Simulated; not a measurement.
Reactions of `C[CH2][Al]([CH3])[F]`.

Calculated with an electronic-structure code (gas phase, PBE0-D4/def2-TZVP geometries, no zero-point term in ΔE). CBS: MP2 limit from def2 TZ/QZ plus the TZ coupled-cluster correction, frozen cores. This one scheme is used for every species. For Br outer-core shells are correlated without core-valence functions, which leaves a few kJ/mol of doubt a bond. Scalar relativity is left out up to krypton. Each species was taken in one conformer, which may not be the lowest.

```
                                                                          reaction  HF/CBS(def2) (kJ/mol)  CCSD/CBS(def2) (kJ/mol)
             `C[CH2][Al]([CH3])[F]` + `CB(C)N` → `CNB(C)C` + `[CH3][Al]([CH3])[F]`                     18                       19
   `C[CH2][Al]([CH3])[F]` + `FC(Br)(Br)Br` → `C[CH2][Al]([F])[F]` + `CC(Br)(Br)Br`                   -261                     -264
   `C[CH2][Al]([CH3])[F]` + `CO[SiH](N)Br` → `C[CH2][Al]([F])[Br]` + `CO[SiH](C)N`                    -68                      -63
            `C[CH2][Al]([CH3])[F]` + `CBC#CCC` → `C[BH][Al]([CH3])[F]` + `CCC#CCC`                    102                      104
                    `C[CH2][Al]([CH3])[F]` + CH₃OH → `C[O][Al]([CH3])[F]` + ethane                   -171                     -155
`C[CH2][Al]([CH3])[F]` + `F[SiH](F)F` → `C[CH2][AlH][CH3]` + silicon tetrafluoride                     45                       55
                  `C[CH2][Al]([CH3])[F]` + `OBCF` → `[CH3][Al]([F])[BH]O` + `CCCF`                     48                       49
         `C[CH2][Al]([CH3])[F]` + `FCS[SiH3]` → `[CH3][Al]([F])[S][SiH3]` + `CCCF`                   -170                     -161
           `C[CH2][Al]([CH3])[F]` + `[SiH3]S` → `[CH3][Al]([F])[S][SiH3]` + ethane                   -141                     -137
    `C[CH2][Al]([CH3])[F]` + `OCN[SiH2]O` → `C[CH2][Al]([CH3])[OH]` + `OCN[SiH2]F`                      3                        5
```

Problem. Give the CCSD(T)/CBS values in the same order. (Estimate.)

Solution. The program gave: 18, -262, -62, 107, -153, 56, 49, -159, -138, 5 kJ/mol.

Largest T1 diagnostic: 0.013, for `[CH3][Al]([F])[BH]O`.

Wall-clock times of runs on species here (5 to 16 atoms): PBE0-D4/def2-TZVP relaxation (28 runs), 2.7 s to 2.2 min each on 2 to 4 threads, plus one NVIDIA H100 GPU for 4 of the runs; PBE0-D4/def2-TZVP vibrational analysis (23 runs), 20 s to 4.8 min each on 2 to 4 threads, plus one NVIDIA H100 GPU for 2 of the runs. They ran on various AMD EPYC, Arm Neoverse and Intel Xeon processors (where recorded). Some hosts and some GPUs were shared, so the times are rough. The program was a development build.
